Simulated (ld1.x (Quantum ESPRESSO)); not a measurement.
## Cu (Z = 29): PAW pseudisation with PBEsol, scalar-relativistic reference atom.

Input for ld1.x (Quantum ESPRESSO) 7.5:

```
&input
   title='Cu', zed=29., rel=1, dft='PBESOL', iswitch=3,
   config='[Ar] 3d8 4s0 4p0',
   nld=3, rlderiv=1.40, eminld=-14.0, emaxld=5.0, deld=0.04
 /
 &inputp
   pseudotype=3, lpaw=.true., tm=.true., lloc=-1, rcloc=0.90,
   nlcc=.true., new_core_ps=.true., rcore=0.65,
   which_augfun='BESSEL', rmatch_augfun=1.00,
   file_pseudopw='Cu.UPF', file_wfcaegen='ae.wfc', file_wfcncgen='nc.wfc', file_beta='beta', file_chi='chi', file_wfcusgen='us.wfc'
 /
6
3S  1  0   2.00   0.00  0.95  1.00  0.0
4S  2  0   0.00   0.00  0.95  1.00  0.0
3P  2  1   6.00   0.00  1.00  1.10  0.0
4P  3  1   0.00   0.00  1.00  1.10  0.0
3D  3  2   8.00   0.00  1.00  1.30  0.0
3D  3  2   0.00   0.30  1.00  1.30  0.0
 &test
   configts(1)='3s2 3p6 3d8 4s0 4p0'
 /
```

Command:

```bash
ld1.x < Cu.in > Cu.out
```

Resulting log (shortened: banner, matrices, multipoles, cross overlaps and the repeated all-electron block are left out):

```
Program LD1 v.7.5
     --------------------------- All-electron run ----------------------------

     Cu
     scalar relativistic calculation

     atomic number is 29.00
     dft =PBESOL   lsd =0 sic =0 latt =0  beta=0.20 tr2=1.0E-14
     Exchange-correlation= PBESOL
                           (   1   4  10   8   0   0   0)
     mesh =1199 r(mesh) = 100.25372 a.u. xmin = -7.00 dx = 0.01250
     1 Ry =  13.60569312 eV, c = 137.03599908

     n l     nl                  e(Ry)          e(Ha)          e(eV)
     1 0     1S 1( 2.00)      -653.3720      -326.6860     -8889.5791
     2 0     2S 1( 2.00)       -81.4849       -40.7424     -1108.6579
     2 1     2P 1( 6.00)       -70.8209       -35.4104      -963.5670
     3 0     3S 1( 2.00)       -11.7848        -5.8924      -160.3409
     3 1     3P 1( 6.00)        -8.6446        -4.3223      -117.6163
     3 2     3D 1( 8.00)        -3.5927        -1.7963       -48.8809
     4 0     4S 1( 0.00)        -2.5174        -1.2587       -34.2504
     4 1     4P 1( 0.00)        -1.8945        -0.9472       -25.7754

     final scf error:  6.2E-15 reached in  35 iterations

     Etot =   -3301.954541 Ry,   -1650.977271 Ha,  -44925.380194 eV

     Ekin =    3350.980098 Ry,    1675.490049 Ha,   45592.406871 eV
     Encl =   -7866.669962 Ry,   -3933.334981 Ha, -107031.497405 eV
     Eh   =    1343.389510 Ry,     671.694755 Ha,   18277.745419 eV
     Exc  =    -129.654187 Ry,     -64.827093 Ha,   -1764.035078 eV

     normalization and overlap integrals

     s(1S/1S) =  1.000000  <r> =   0.0522  <r2> =    0.0037  r(max) =   0.0341
     s(2S/2S) =  1.000000  <r> =   0.2354  <r2> =    0.0654  r(max) =   0.1960
     s(2P/2P) =  1.000000  <r> =   0.2065  <r2> =    0.0523  r(max) =   0.1585
     s(3S/3S) =  1.000000  <r> =   0.7060  <r2> =    0.5750  r(max) =   0.6112
     s(3P/3P) =  1.000000  <r> =   0.7369  <r2> =    0.6393  r(max) =   0.6189
     s(3D/3D) =  1.000000  <r> =   0.8554  <r2> =    0.9311  r(max) =   0.5887
     s(4S/4S) =  1.000000  <r> =   2.0633  <r2> =    4.8123  r(max) =   1.8134
     s(4P/4P) =  1.000000  <r> =   2.3915  <r2> =    6.4884  r(max) =   2.1069

     ------------------------ End of All-electron run ------------------------

     --------------------- Generating PAW atomic setup --------------------

      Generating local potential from pseudized AE potential:
      Matching radius rcloc =   0.9000

      Local pseudo, rcloc= 0.889 Estimated cut-off energy=    30.09 Ry

      Computing core charge for nlcc:

       r > 0.65 : true rho core
      Core charge pseudized with two Bessel functions
      Integrated core pseudo-charge :   0.76
      Wfc-us  3S rcutus= 1.008  Estimated cut-off energy=    51.37 Ry
      Wfc-us  4S rcutus= 1.008  Estimated cut-off energy=    99.54 Ry
      Wfc-us  3P rcutus= 1.114  Estimated cut-off energy=    67.06 Ry
      Wfc-us  4P rcutus= 1.114  Estimated cut-off energy=   123.45 Ry
      Wfc-us  3D rcutus= 1.294  Estimated cut-off energy=    69.98 Ry
      Wfc-us  3D rcutus= 1.294  Estimated cut-off energy=   126.46 Ry

     Required augmentation: BESSEL   radius:    1.000000
     Suggested rho cutoff for augmentation:  97.77 Ry

     Estimated PAW energy = -478.841060 Ryd

     ------------------- End of pseudopotential generation -------------------

     Computing logarithmic derivative in   1.40351
     Computing logarithmic derivative in   1.40351
     Computing the partial wave expansion
     R is outside the sphere for l=    0 j= 0.00
     R is outside the sphere for l=    0 j= 0.00
     R is outside the sphere for l=    1 j= 0.00
     R is outside the sphere for l=    1 j= 0.00
     R is outside the sphere for l=    2 j= 0.00
     R is outside the sphere for l=    2 j= 0.00

     ---------------------- Testing the pseudopotential ----------------------

     Cu
     scalar relativistic calculation

     atomic number is 29.00   valence charge is 19.00
     dft = SLA  PW   PSX  PSC   lsd =0 sic =0 latt =0  beta=0.20 tr2=1.0E-14
     mesh =1199 r(mesh) = 100.25372 xmin = -7.00 dx = 0.01250

     n l     nl             e AE (Ry)        e PS (Ry)    De AE-PS (Ry)
     1 0     3S   1( 2.00)      -11.78484      -11.78485        0.00001
     2 1     3P   1( 6.00)       -8.64464       -8.64465        0.00001
     3 2     3D   1( 8.00)       -3.59268       -3.59269        0.00001
     2 0     4S   1( 0.00)       -2.51736       -2.51732       -0.00003
     3 1     4P   1( 0.00)       -1.89446       -1.89443       -0.00003

     eps = 9.9E-15  iter =  6

     Etot =   -3301.954541 Ry,   -1650.977271 Ha,  -44925.380194 eV
     Etotps =  -478.841077 Ry,    -239.420538 Ha,   -6514.964744 eV

     Ekin =     433.975577 Ry,     216.987788 Ha,    5904.538521 eV
     Encl =   -1078.960745 Ry,    -539.480373 Ha,  -14680.008794 eV
     Ehrt =     295.798263 Ry,     147.899132 Ha,    4024.540398 eV
     Ecxc =    -129.654172 Ry,     -64.827086 Ha,   -1764.034870 eV
     (Ecc =      -1.472059 Ry,      -0.736030 Ha,     -20.028389 eV)

     ---------------------- End of pseudopotential test ----------------------
```

The ghost test of this file was not conclusive. Its overlap operator is not positive definite in a basis up to 400 Ry (lowest eigenvalue s -4.10, p -0.46), so the file is unfit for use: the generalised eigenproblem breaks down once the basis is large enough, and its test numbers describe a broken file.

Generation and configuration tests took about 2.3 s on one core of a shared server CPU.

Transferability test of the new file with ld1.x, input:

```
&input
   title='Cu', zed=29., rel=1, dft='PBESOL', iswitch=2,
   config='[Ar] 3d8 4s0 4p0'
 /
 &test
   file_pseudo='Cu.UPF', nconf=8,
   configts(1)='3s2 3p6 3d8 4s0 4p0',
   configts(2)='3s2 3p6 3d10 4s1 4p0',
   configts(3)='3s2 3p6 3d10 4s0 4p0',
   configts(4)='3s2 3p6 3d9 4s0 4p0',
   configts(5)='3s2 3p6 3d9 4s1 4p1',
   configts(6)='3s2 3p6 3d7 4s0 4p0',
   configts(7)='3s2 3p6 3d9 4s1 4p0',
   configts(8)='3s2 3p6 3d9 4s2 4p0'
 /
```

```bash
ld1.x < Cu.test.in > Cu.test.out
```

Pseudopotential blocks of its output, shortened (energy terms left out):

```
     ---------------------- Testing the pseudopotential ----------------------

     n l     nl             e AE (Ry)        e PS (Ry)    De AE-PS (Ry)
     1 0     3S   1( 2.00)      -11.78484      -11.78485        0.00001
     2 1     3P   1( 6.00)       -8.64464       -8.64465        0.00001
     3 2     3D   1( 8.00)       -3.59268       -3.59269        0.00001
     2 0     4S   1( 0.00)       -2.51736       -2.51732       -0.00003
     3 1     4P   1( 0.00)       -1.89446       -1.89443       -0.00003

     eps = 6.1E-15  iter = 11

     Etot =   -3301.954541 Ry,   -1650.977271 Ha,  -44925.380194 eV
     Etotps =  -478.841079 Ry,    -239.420539 Ha,   -6514.964776 eV

     ---------------------- End of pseudopotential test ----------------------

          ---------------------- Testing the pseudopotential ----------------------

     n l     nl             e AE (Ry)        e PS (Ry)    De AE-PS (Ry)
     1 0     3S   1( 2.00)       -8.40851       -8.41003        0.00151
     2 1     3P   1( 6.00)       -5.29178       -5.29295        0.00117
     3 2     3D   1(10.00)       -0.37181       -0.37296        0.00115
     2 0     4S   1( 1.00)       -0.33866       -0.33830       -0.00035
     3 1     4P   1( 0.00)       -0.04672       -0.04683        0.00011

     eps = 8.1E-15  iter = 27

     Etot =   -3306.982469 Ry,   -1653.491235 Ha,  -44993.788637 eV
     Etotps =  -483.870142 Ry,    -241.935071 Ha,   -6583.388658 eV
     dEtot_ae =      -5.027928 Ry
     dEtot_ps =      -5.029063 Ry,   Delta E=       0.001135 Ry

     ---------------------- End of pseudopotential test ----------------------

          ---------------------- Testing the pseudopotential ----------------------

     n l     nl             e AE (Ry)        e PS (Ry)    De AE-PS (Ry)
     1 0     3S   1( 2.00)       -9.03905       -9.04090        0.00185
     2 1     3P   1( 6.00)       -5.92482       -5.92623        0.00141
     3 2     3D   1(10.00)       -1.00265       -1.00397        0.00131
     2 0     4S   1( 0.00)       -0.86543       -0.86497       -0.00046
     3 1     4P   1( 0.00)       -0.46986       -0.46996        0.00011

     eps = 5.1E-15  iter = 20

     Etot =   -3306.386894 Ry,   -1653.193447 Ha,  -44985.685430 eV
     Etotps =  -483.274927 Ry,    -241.637464 Ha,   -6575.290352 eV
     dEtot_ae =      -4.432353 Ry
     dEtot_ps =      -4.433848 Ry,   Delta E=       0.001495 Ry

     ---------------------- End of pseudopotential test ----------------------

          ---------------------- Testing the pseudopotential ----------------------

     n l     nl             e AE (Ry)        e PS (Ry)    De AE-PS (Ry)
     1 0     3S   1( 2.00)      -10.28562      -10.28627        0.00065
     2 1     3P   1( 6.00)       -7.16131       -7.16200        0.00069
     3 2     3D   1( 9.00)       -2.17590       -2.17647        0.00057
     2 0     4S   1( 0.00)       -1.62772       -1.62753       -0.00020
     3 1     4P   1( 0.00)       -1.11166       -1.11182        0.00015

     eps = 6.5E-15  iter = 15

     Etot =   -3304.820424 Ry,   -1652.410212 Ha,  -44964.372515 eV
     Etotps =  -481.707366 Ry,    -240.853683 Ha,   -6553.962592 eV
     dEtot_ae =      -2.865883 Ry
     dEtot_ps =      -2.866287 Ry,   Delta E=       0.000404 Ry

     ---------------------- End of pseudopotential test ----------------------

          ---------------------- Testing the pseudopotential ----------------------

     n l     nl             e AE (Ry)        e PS (Ry)    De AE-PS (Ry)
     1 0     3S   1( 2.00)       -8.95251       -8.95294        0.00043
     2 1     3P   1( 6.00)       -5.82674       -5.82709        0.00035
     3 2     3D   1( 9.00)       -0.85280       -0.85319        0.00038
     2 0     4S   1( 1.00)       -0.52567       -0.52536       -0.00031
     3 1     4P   1( 1.00)       -0.15459       -0.15464        0.00005

     eps = 8.8E-15  iter = 18

     Etot =   -3306.478046 Ry,   -1653.239023 Ha,  -44986.925617 eV
     Etotps =  -483.364971 Ry,    -241.682485 Ha,   -6576.515458 eV
     dEtot_ae =      -4.523505 Ry
     dEtot_ps =      -4.523892 Ry,   Delta E=       0.000387 Ry

     ---------------------- End of pseudopotential test ----------------------

          ---------------------- Testing the pseudopotential ----------------------

     n l     nl             e AE (Ry)        e PS (Ry)    De AE-PS (Ry)
     1 0     3S   1( 2.00)      -13.48256      -13.48423        0.00167
     2 1     3P   1( 6.00)      -10.32258      -10.32322        0.00064
     3 2     3D   1( 7.00)       -5.21100       -5.21197        0.00097
     2 0     4S   1( 0.00)       -3.51383       -3.51298       -0.00085
     3 1     4P   1( 0.00)       -2.79501       -2.79505        0.00005

     eps = 9.4E-15  iter = 19

     Etot =   -3297.568566 Ry,   -1648.784283 Ha,  -44865.705964 eV
     Etotps =  -474.454456 Ry,    -237.227228 Ha,   -6455.281722 eV
     dEtot_ae =       4.385975 Ry
     dEtot_ps =       4.386623 Ry,   Delta E=      -0.000648 Ry

     ---------------------- End of pseudopotential test ----------------------

          ---------------------- Testing the pseudopotential ----------------------

     n l     nl             e AE (Ry)        e PS (Ry)    De AE-PS (Ry)
     1 0     3S   1( 2.00)       -9.48842       -9.48874        0.00031
     2 1     3P   1( 6.00)       -6.36327       -6.36365        0.00038
     3 2     3D   1( 9.00)       -1.38821       -1.38858        0.00037
     2 0     4S   1( 1.00)       -0.99845       -0.99815       -0.00030
     3 1     4P   1( 0.00)       -0.56024       -0.56038        0.00013

     eps = 9.4E-15  iter = 17

     Etot =   -3306.129453 Ry,   -1653.064727 Ha,  -44982.182763 eV
     Etotps =  -483.016252 Ry,    -241.508126 Ha,   -6571.770902 eV
     dEtot_ae =      -4.174912 Ry
     dEtot_ps =      -4.175173 Ry,   Delta E=       0.000261 Ry

     ---------------------- End of pseudopotential test ----------------------

          ---------------------- Testing the pseudopotential ----------------------

     n l     nl             e AE (Ry)        e PS (Ry)    De AE-PS (Ry)
     1 0     3S   1( 2.00)       -8.79788       -8.79806        0.00019
     2 1     3P   1( 6.00)       -5.67166       -5.67197        0.00031
     3 2     3D   1( 9.00)       -0.70160       -0.70195        0.00034
     2 0     4S   1( 2.00)       -0.42860       -0.42836       -0.00023
     3 1     4P   1( 0.00)       -0.08340       -0.08354        0.00014

     eps = 8.1E-15  iter = 16

     Etot =   -3306.836563 Ry,   -1653.418281 Ha,  -44991.803480 eV
     Etotps =  -483.723154 Ry,    -241.861577 Ha,   -6581.388787 eV
     dEtot_ae =      -4.882022 Ry
     dEtot_ps =      -4.882075 Ry,   Delta E=       0.000053 Ry

     ---------------------- End of pseudopotential test ----------------------
```
